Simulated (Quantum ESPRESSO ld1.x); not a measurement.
Input file for ld1.x (Quantum ESPRESSO 7.5):

```
 &input
    zed=87.0,
    iswitch=1,
    rel=1,
    dft='SLA-NOC-B88-NOGC',
    config='[Rn] 7s0 5f0',
    verbosity='high',
    prefix='ld1',
    max_out_wfc=37,
    file_charge='ld1.rho',
 /
```

Command: `OMP_NUM_THREADS=1 ld1.x < ld1.in > ld1.out`

Output:

```
     Program LD1 v.7.5 starts

     --------------------------- All-electron run ----------------------------

     scalar relativistic calculation

     atomic number is 87.00
     dft =SLA-NOC-B88-NOGC   lsd =0 sic =0 latt =0  beta=0.20 tr2=1.0E-14
     Exchange-correlation= SLA-NOC-B88-NOGC
                           (   1   0   1   0   0   0   0)
     mesh =2135 r(mesh) = 100.09221 a.u. xmin = -8.00 dx = 0.00800
     1 Ry =  13.60569312 eV, c = 137.03599908

     n l     nl                  e(Ry)          e(Ha)          e(eV)
     1 0     1S 1( 2.00)   -7455.217447672   -3727.608723836-101433.4007582
     2 0     2S 1( 2.00)   -1364.076027452    -682.038013726 -18559.1998259
     2 1     2P 1( 6.00)   -1152.573046068    -576.286523034 -15681.5551666
     3 0     3S 1( 2.00)    -336.679246597    -168.339623299  -4580.7545101
     3 1     3P 1( 6.00)    -277.104347471    -138.552173736  -3770.1967147
     4 0     4S 1( 2.00)     -81.657418519     -40.828709259  -1111.0057776
     4 1     4P 1( 6.00)     -62.168777431     -31.084388715   -845.8493076
     3 2     3D 1(10.00)    -221.088219178    -110.544109589  -3008.0584632
     5 0     5S 1( 2.00)     -16.595824542      -8.297912271   -225.7976958
     5 1     5P 1( 6.00)     -10.841662768      -5.420831384   -147.5083366
     4 2     4D 1(10.00)     -41.102621989     -20.551310995   -559.2296613
     6 0     6S 1( 2.00)      -2.398354845      -1.199177422    -32.6312800
     5 2     5D 1(10.00)      -4.528668485      -2.264334242    -61.6156737
     4 3     4F 1(14.00)     -18.233108269      -9.116554134   -248.0740758
     6 1     6P 1( 6.00)      -1.202452524      -0.601226262    -16.3602000
     7 0     7S 1( 0.00)      -0.405947266      -0.202973633     -5.5231939
     5 3     5F 1( 0.00)      -0.068435044      -0.034217522     -0.9311062

     final scf error:  1.6E-15 reached in  24 iterations

     Etot =  -48509.818576 Ry,  -24254.909288 Ha, -660009.704994 eV

     Ekin =   55910.871982 Ry,   27955.435991 Ha,  760706.166425 eV
     Encl = -121885.139910 Ry,  -60942.569955 Ha,-1658331.809864 eV
     Eh   =   18312.758390 Ry,    9156.379195 Ha,  249157.770892 eV
     Exc  =    -848.309038 Ry,    -424.154519 Ha,  -11541.832446 eV

     normalization and overlap integrals

     s(1S/1S) =  1.000000  <r> =   0.0148  <r2> =    0.0003  r(max) =   0.0090
     s(1S/2S) = -0.047192
     s(1S/3S) = -0.020681
     s(1S/4S) = -0.010400
     s(1S/5S) = -0.005022
     s(1S/6S) = -0.002070
     s(1S/7S) = -0.000686
     s(2S/2S) =  1.000000  <r> =   0.0622  <r2> =    0.0046  r(max) =   0.0526
     s(2S/3S) = -0.013492
     s(2S/4S) = -0.006455
     s(2S/5S) = -0.003082
     s(2S/6S) = -0.001267
     s(2S/7S) = -0.000420
     s(2P/2P) =  1.000000  <r> =   0.0572  <r2> =    0.0040  r(max) =   0.0444
     s(2P/3P) = -0.010321
     s(2P/4P) = -0.004698
     s(2P/5P) = -0.002122
     s(2P/6P) = -0.000747
     s(3S/3S) =  1.000000  <r> =   0.1604  <r2> =    0.0295  r(max) =   0.1487
     s(3S/4S) = -0.004765
     s(3S/5S) = -0.002190
     s(3S/6S) = -0.000894
     s(3S/7S) = -0.000296
     s(3P/3P) =  1.000000  <r> =   0.1635  <r2> =    0.0310  r(max) =   0.1499
     s(3P/4P) = -0.003949
     s(3P/5P) = -0.001718
     s(3P/6P) = -0.000601
     s(4S/4S) =  1.000000  <r> =   0.3501  <r2> =    0.1382  r(max) =   0.3309
     s(4S/5S) = -0.001579
     s(4S/6S) = -0.000630
     s(4S/7S) = -0.000208
     s(4P/4P) =  1.000000  <r> =   0.3751  <r2> =    0.1598  r(max) =   0.3528
     s(4P/5P) = -0.001263
     s(4P/6P) = -0.000433
     s(3D/3D) =  1.000000  <r> =   0.1484  <r2> =    0.0257  r(max) =   0.1217
     s(3D/4D) = -0.002900
     s(3D/5D) = -0.001076
     s(5S/5S) =  1.000000  <r> =   0.7495  <r2> =    0.6281  r(max) =   0.7019
     s(5S/6S) = -0.000399
     s(5S/7S) = -0.000130
     s(5P/5P) =  1.000000  <r> =   0.8476  <r2> =    0.8072  r(max) =   0.7851
     s(5P/6P) = -0.000266
     s(4D/4D) =  1.000000  <r> =   0.3914  <r2> =    0.1765  r(max) =   0.3556
     s(4D/5D) = -0.000878
     s(6S/6S) =  1.000000  <r> =   1.7618  <r2> =    3.4813  r(max) =   1.5747
     s(6S/7S) = -0.000066
     s(5D/5D) =  1.000000  <r> =   1.0349  <r2> =    1.2234  r(max) =   0.9067
     s(4F/4F) =  1.000000  <r> =   0.3972  <r2> =    0.1864  r(max) =   0.3154
     s(4F/5F) = -0.000015
     s(6P/6P) =  1.000000  <r> =   2.2531  <r2> =    5.7564  r(max) =   1.9388
     s(7S/7S) =  1.000000  <r> =   4.8392  <r2> =   26.3225  r(max) =   4.2126
     s(5F/5F) =  1.000000  <r> =  14.5536  <r2> =  245.9176  r(max) =  12.8083

     ------------------------ End of All-electron run ------------------------
```

Run on one thread of a shared host, so times are rough (Intel(R) Xeon(R) Processor @ 2.60GHz): 0.77 s of CPU time, 0.81 s wall, 24 iterations on 2135 mesh points.
